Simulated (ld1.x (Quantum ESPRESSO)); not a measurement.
Logarithmic derivatives: Rh, TM

```
Element                 : Rh
Generator               : ld1.x (Quantum ESPRESSO) 7.5
Type                    : norm-conserving Troullier–Martins (Kleinman–Bylander form)
Functional              : PW91
Relativity              : fully relativistic
Frozen core             : [Kr]
Valence charge          : 9
Reference configuration : 4d8 5s1 5p0
Partial waves           : 5s (bound): rc 2.70 bohr; 5p (bound, empty): rc 3.45 bohr; 4d (bound): rc 1.10 bohr; 4f channel at 0.2 Ry: rc 2.80 bohr
Local potential         : all-electron potential smoothed inside 2.05 bohr (lloc = -1)
Core correction         : a·sin(br)/r model core, default radius (core density twice the valence density)
```

Open shells are filled in proportion to 2j + 1 (rel_dist='average').

The phase is arctan(r·u′/u) with u = r·R(r), unwrapped; energies in Ry, scanned from -2 to 5 Ry. A pole is an energy at which the radial function vanishes at the test radius. The pseudo phase is shifted by a multiple of π to meet the all-electron one at the reference energy, and phase errors are pseudo minus all-electron; the curves can meet again beyond the range given. Levels narrower than the energy grid can be missing from the lists of poles. Where the grid stepped over a known ghost or core level, its pole and its step of π were put in at the level’s energy.

For each channel, where are the poles, and over which energies does the pseudopotential scatter like the atom?

```csv
channel,radius (bohr),reference energy (Ry),"poles, all-electron","poles, pseudo",unbroken range about the reference energy with phases within 0.05 rad,phase error 1 Ry above the reference energy (rad)
s,3.76,-0.32,"0.19, 3.90","-0.96, 0.20, 3.79",-0.9 to 1.6,+0.005
p1/2,3.76,-0.07,"0.82, 4.67","0.75, 1.89",below 1.0,-0.039
p3/2,3.76,-0.06,"0.89, 4.80","0.79, 1.76",below 0.9,-0.052
d3/2,3.76,-0.46,"-0.41, 2.17","-0.41, 2.21",below 3.5,+0.008
d5/2,3.76,-0.43,"-0.38, 2.19","-0.38, 2.23",below 3.6,+0.008
f5/2,3.76,0.20,"2.06, 4.49",2.10,below 2.6,+0.008
f7/2,3.76,0.20,"2.06, 4.49",2.10,below 2.6,+0.008
```

Note: ghost state, extra bound levels that the all-electron valence spectrum of the same l lacks: s at -13.1 eV. A true bound ghost makes a file unfit for plane-wave use.

Phases in the s channel:

```
E (Ry)  all-electron  pseudo
 -2.00         1.356   4.497
 -1.76         1.336   4.477
 -1.52         1.308   4.449
 -1.28         1.268   4.406
 -1.04         1.200   4.324
 -0.80         1.059   1.070
 -0.56         0.591   0.597
 -0.32        -0.866  -0.866
 -0.08        -1.396  -1.395
  0.16        -1.558  -1.555
  0.40        -1.645  -1.642
  0.64        -1.713  -1.709
  0.88        -1.784  -1.778
  1.12        -1.878  -1.868
  1.36        -2.040  -2.019
  1.60        -2.418  -2.368
  1.84        -3.368  -3.287
  2.08        -4.108  -4.085
  2.32        -4.376  -4.372
  2.56        -4.499  -4.500
  2.80        -4.569  -4.572
  3.04        -4.616  -4.621
  3.28        -4.650  -4.656
  3.52        -4.678  -4.685
  3.76        -4.700  -4.709
  4.00        -4.721  -4.732
  4.24        -4.740  -4.755
  4.48        -4.760  -4.779
  4.72        -4.780  -4.807
  4.96        -4.803  -4.844
```

Run time: the calculation behind this took 2.6 s of wall time on one thread (processor not recorded).
